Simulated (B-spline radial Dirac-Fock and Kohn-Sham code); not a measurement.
**Relativistic shifts of the levels of Th²⁺**

System: thorium as Th²⁺, [Rn] 5f1 6d1.

Both columns are ΔSCF binding energies of the configuration average from a radial finite-basis atomic code: non-relativistic Hartree-Fock with a point nucleus, and Dirac-Fock with a finite nucleus and the Coulomb interaction alone, averaged over the two j levels with weights 2j+1.

| shell | Hartree-Fock (eV) | Dirac-Fock (eV) | shift (eV) | shift (%) |
| --- | --- | --- | --- | --- |
| 1s | 96555.7 | 110341.4 | +13785.68 | +14.28 |
| 2s | 16803.7 | 20588.0 | +3784.34 | +22.52 |
| 2p | 16218.3 | 17515.1 | +1296.80 | +8.00 |
| 3s | 4260.9 | 5228.0 | +967.11 | +22.70 |
| 3p | 3976.8 | 4345.1 | +368.28 | +9.26 |
| 3d | 3451.7 | 3420.6 | -31.13 | -0.90 |
| 4s | 1100.7 | 1357.9 | +257.22 | +23.37 |
| 4p | 969.7 | 1061.4 | +91.64 | +9.45 |
| 4d | 727.6 | 714.0 | -13.62 | -1.87 |
| 4f | 391.9 | 356.1 | -35.76 | -9.12 |
| 5s | 258.6 | 316.4 | +57.79 | +22.34 |
| 5p | 206.7 | 222.7 | +15.96 | +7.72 |
| 5d | 115.2 | 108.1 | -7.04 | -6.11 |
| 5f | 23.01 | 16.91 | -6.11 | -26.53 |
| 6s | 53.45 | 64.03 | +10.58 | +19.80 |
| 6p | 37.08 | 39.04 | +1.96 | +5.28 |
| 6d | 17.78 | 16.60 | -1.19 | -6.67 |

Relativity binds 1s, 2s, 2p, 3s, 3p, 4s, 4p, 5s, 5p, 6s, 6p more strongly, among those listed most of all 4s in relative terms, and 3d, 4d, 4f, 5d, 5f, 6d more weakly, because the contracted s and p shells screen the nucleus better.

Values without a named source are computed, but for edge energies of neutral atoms, which are taken from tables.
